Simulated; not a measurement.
Values are calculated unless marked as measured or tabulated.
Kinetic energies: the exact non-interacting value of the Kohn-Sham orbitals and orbital-free approximations, as 100 (|E| - |E exact|)/|E exact|, negative where the magnitude is too small. Species: Ra+ [Rn] 7s1; Cr [Ar] 3d5 4s1. Level of theory: non-relativistic Kohn-Sham, exchange-only B88, spin-polarised, spherical densities, point nucleus (a radial shooting solver on a logarithmic mesh with Libxc functionals). Every spin shell is full or empty, so the densities are truly spherical. Functionals are evaluated on that one density, not self-consistently.

functional           Ra+       Cr
exact (hartree)  23094.2  1043.49
Thomas-Fermi       -4.46    -6.71
LC94               +0.04    -0.03
APBEK              +0.06    +0.08
revAPBEK           +0.19    +0.36
Perdew 92          -0.65    -0.77
Thakkar            -0.79    -0.39
LKT               +15.36   +25.83
PG1               +11.96   +20.62

Run times: of two timed runs behind this, the shorter took 0.25 s of wall time and the longer 0.48 s, on one thread (processor not recorded).
